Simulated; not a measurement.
Reactions of `NB(N)O`.

Gas-phase electronic energies from the program, PBE0-D4/def2-TZVP geometries. CCSD(T)/CBS adds triple-zeta CCSD(T) − MP2 to the extrapolated MP2 energy (def2 sets, frozen cores). This one scheme is used for every species. Functionals use def2-TZVPP. For Br outer-core shells are correlated without core-valence functions, which leaves a few kJ/mol of doubt a bond. Scalar relativity is left out up to krypton. One conformer a species, not always the lowest.

```
                                   reaction  CCSD(T)/CBS(def2) (kJ/mol)
        `NB(N)O` + CH₃NH₂ → `CNB(N)O` + NH₃                           ?
                `NB(N)O` + H₂ → `NBO` + NH₃                          50
           `NB(N)O` + HBr → `NB(N)Br` + H₂O                          14
`NB(N)O` + `O[SiH3]` → `NB(O)O[SiH3]` + NH₃                         -44
            `NB(N)O` + H–F → `NB(N)F` + H₂O                         -33
```

Q: Fill in the missing values. (Estimate.)

A: the program gave: `NB(N)O` + CH₃NH₂ → `CNB(N)O` + NH₃: -6.9 kJ/mol.

Largest T1 diagnostic: 0.012, for `NBO`.

Wall-clock times of runs on species here: PBE0-D4/def2-TZVP vibrational analysis (12 runs), 0.15 s to 3.2 min each. They ran on 2 to 4 threads of AMD EPYC 7R13 or Intel Xeon Platinum 8375C (where recorded). Some shared hosts; development build.
